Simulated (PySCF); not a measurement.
Compound: Cu(SMe2)Cl, C2H6ClCuS (singlet state).
Geometry (PBE0-D3(BJ)/def2-SVP, Å), atoms numbered from 1 in this order:
```
atom  x, y, z in Å
Cu1    0.9483   -0.2879   -1.9239
S2     0.8446   -0.2811    0.2691
C3    -0.6184   -1.2767    0.6443
C4     0.2362    1.3752    0.6676
H5    -1.4848   -0.9425    0.0583
H6    -0.8343   -1.2220    1.7208
H7    -0.3745   -2.3130    0.3758
H8    -0.6609    1.6174    0.0821
H9     0.0231    1.4411    1.7441
H10    1.0385    2.0796    0.4123
Cl11   0.9802   -0.2756   -4.0198
```

The closed-shell ground state was solved at several levels (PySCF, density fitting, gas phase, non-relativistic).

```tsv
level	basis functions	total energy (Eh)	HOMO (eV)	LUMO (eV)	gap (eV)	dipole (D)
wB97X-D/def2-SVPD	176	-2578.3000	-8.69	0.98	9.67	8.82
B3LYP/pcSseg-1 (pcSseg-2 on Cu)	185	-2578.9105	-6.38	-0.63	5.75	8.41
PBE0/pcSseg-1 (pcSseg-2 on Cu)	185	-2578.1803	-6.66	-0.40	6.26	8.56
```

Task: Estimate the row for PBE/pcSseg-1 (pcSseg-2 on Cu), a basis of 185 functions; the other rows only guide the guess.

Result: Total energy -2578.1128 Eh, HOMO -5.21 eV, LUMO -1.32 eV, gap 3.89 eV, dipole 7.99 D.

Task: Over all these levels, which gives the widest orbital gap and which the narrowest?

Result: wB97X-D/def2-SVPD (range-separated hybrid) has the widest, 9.67 eV, and PBE/pcSseg-1 (pcSseg-2 on Cu) (GGA) the narrowest, 3.89 eV. Functional and basis both differ between the two, so the spread mixes both effects.

Task: In the pcSseg-1 (pcSseg-2 on Cu) basis, how does the gap go with the fixed share of exact exchange?

Result: PBE (0 %) 3.89 eV; B3LYP (20 %) 5.75 eV; PBE0 (25 %) 6.26 eV. Each rise in the share widens the gap here.

Task: How far do the dipole and the HOMO energy spread over the levels?

Result: The dipole runs from 7.99 to 8.82 D (mean 8.45 D) and the HOMO from -8.69 to -5.21 eV.

Note: wB97X-D ran without an empirical dispersion term, which enters the total energy and its gradient alone.

Wall time of the runs with 11 atoms in the input: B3LYP/pcSseg-1 Cu:pcSseg-2 NMR shielding, 16 s; PBE/pcSseg-1 Cu:pcSseg-2 NMR shielding, 27 s; PBE0/pcSseg-1 Cu:pcSseg-2 NMR shielding, 27 s; TDDFT wB97X-D/def2-SVPD, 34 s. They ran on one thread of Arm Neoverse V2. Each time covers all that its run computed. The hosts were shared, so the times are rough.
